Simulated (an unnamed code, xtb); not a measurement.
C2H9BNP: which of two isomers lies lower

Structure I is `CN(C)BP`, a singlet and structure II is `CNB(C)P`, a singlet. Both are isolated molecules in the gas phase, relaxed with B3LYP/def2-SVP; each stands in its lowest conformer found.

I (Å):

```xyz
14

C     0.3276    2.3944   -1.0646
C    -0.7703    0.6631    0.2285
B     1.1248   -0.0022   -1.2569
N     0.2779    0.9798   -0.7324
P     2.6281    0.3199   -2.4369
H     1.1511    2.6105   -1.7563
H     0.4747    3.0058   -0.1556
H    -0.6159    2.7271   -1.5357
H    -0.6219    1.2158    1.1747
H    -0.7708   -0.4118    0.4475
H    -1.7658    0.9430   -0.1633
H     0.9875   -1.1347   -0.8572
H     2.0245    1.1739   -3.4097
H     2.4893   -0.8706   -3.2079
```

II (Å):

```yaml
atoms:
  - { symbol: C, position_ang: [-2.7078, 0.7006, -0.7001] }
  - { symbol: C, position_ang: [1.0413, 1.3382, 0.5127] }
  - { symbol: B, position_ang: [-0.3710, 0.6274, 0.3974] }
  - { symbol: N, position_ang: [-1.3548, 1.1574, -0.4472] }
  - { symbol: P, position_ang: [-0.7785, -0.8993, 1.5544] }
  - { symbol: H, position_ang: [-3.4350, 1.5246, -0.5986] }
  - { symbol: H, position_ang: [-2.8229, 0.2763, -1.7143] }
  - { symbol: H, position_ang: [-2.9902, -0.0777, 0.0222] }
  - { symbol: H, position_ang: [-1.1048, 1.9841, -0.9846] }
  - { symbol: H, position_ang: [1.3030, 1.5437, 1.5655] }
  - { symbol: H, position_ang: [1.0994, 2.2929, -0.0388] }
  - { symbol: H, position_ang: [1.8391, 0.6792, 0.1267] }
  - { symbol: H, position_ang: [0.5414, -1.4381, 1.6026] }
  - { symbol: H, position_ang: [-1.2413, -1.8154, 0.5609] }
```

Runs give these differences E(II) − E(I): GFN2-xTB +5.6 kcal/mol; HF/STO-3G −9.9 kcal/mol (at GFN2-xTB geometries); r2SCAN-D4/def2-SVP −15.8 kcal/mol (at GFN2-xTB geometries).

Problem. Estimate which is lower in electronic energy at CCSD(T)/def2-SVP + ΔMP2/def2-TZVPP, and by roughly how much.

Solution. The CCSD(T)/def2-SVP + ΔMP2/def2-TZVPP calculation puts structure II lower, by 14.3 kcal/mol.

The same difference at several levels:

| level | geometry | E(II) − E(I) (kcal/mol) | departure from the last row (kcal/mol) | job, with rough time for the two |
| --- | --- | --- | --- | --- |
| GFN2-xTB | GFN2-xTB | +5.6 | +19.9 | optimisation |
| HF/STO-3G | GFN2-xTB | −9.9 | +4.5 | single point, 0.28 s |
| r2SCAN-D4/def2-SVP | GFN2-xTB | −15.8 | −1.5 | single point, 2.3 s |
| B3LYP/def2-SVP | B3LYP/def2-SVP | −14.4 | −0.1 | optimisation, 37 s |
| HF/def2-SVP | B3LYP/def2-SVP | −14.9 | −0.5 | part of the CCSD(T) run |
| MP2/def2-SVP | B3LYP/def2-SVP | −14.4 | −0.1 | part of the CCSD(T) run |
| CCSD(T)/def2-SVP | B3LYP/def2-SVP | −13.5 | +0.8 | single point |
| CCSD(T)/def2-SVP + ΔMP2/def2-TZVPP | B3LYP/def2-SVP | −14.3 |  | single point, 20 s |

As drawn, II has 1 C–B, 1 N–H in place of 1 C–N, 1 B–H.

GFN2-xTB puts the two in the other order. The largest departure from CCSD(T)/def2-SVP + ΔMP2/def2-TZVPP is that of GFN2-xTB, 19.9 kcal/mol. The last row adds to CCSD(T) the change of the MP2 difference between the two basis sets, here −0.8 kcal/mol.

With thermal terms from frequencies at re-optimised GFN2-xTB minima (ideal gas, soft modes damped towards free rotors, one conformer each, 298.15 K, 1 atm): on the last row, ΔE + ΔZPE = −14.0, ΔH = −13.7, ΔG = −14.5 kcal/mol.

The correlated steps freeze 9 core orbitals. Codes used: unnamed code, xtb 6.7.1; the last row on 2 threads of Intel(R) Xeon(R) 6975P-C (Granite Rapids) on a shared host.
